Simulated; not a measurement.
At37+, configuration [Kr] 4d10 4f2 (the NIST ground configuration). Method: Dirac Kohn-Sham, exchange-only PBE, spin-unpolarised, spherical densities, finite nucleus; open shells fill j = l - 1/2 first; Fermi nuclear charge, rms radius 5.5391 fm; computed with a radial shooting solver on a logarithmic mesh with Libxc functionals.

Normalised radial functions P(r) = r R(r) (large component), r in bohr:

```
   r/bohr * 4p3/2 (the largest magnitude, 1.95, reaches the edge; | marks zero)
 0.001384                             *
 0.001759                             *
 0.002236                             *
 0.002842                             *
 0.003613                             |*
 0.004593                             |*
 0.005886                             | *
 0.007483                             | *
 0.009513                             |  *
  0.01209                             |    *
  0.01537                             |      *
  0.01954                             |        *
  0.02484                             |         *
  0.03184                             |           *
  0.04047                             |          *
  0.05145                             |       *
  0.06541                             | *
  0.08315                       *     |
   0.1057               *             |
   0.1355             *               |
   0.1722                    *        |
   0.2189                             |    *
   0.2783                             |                   *
   0.3538                             |                          *
   0.4497                             |                     *
   0.5763                             |           *
   0.7326                             |   *
   0.9314                             |*
    1.184                             *
```

4p3/2: eigenvalue -2033.5 eV, 2 radial nodes at r = 0.0695, 0.202 bohr, <r> = 0.369 bohr, 90 % of the charge inside 0.528 bohr.

Cost: the run behind this needed 0.12 s of wall time on one thread (processor not recorded).
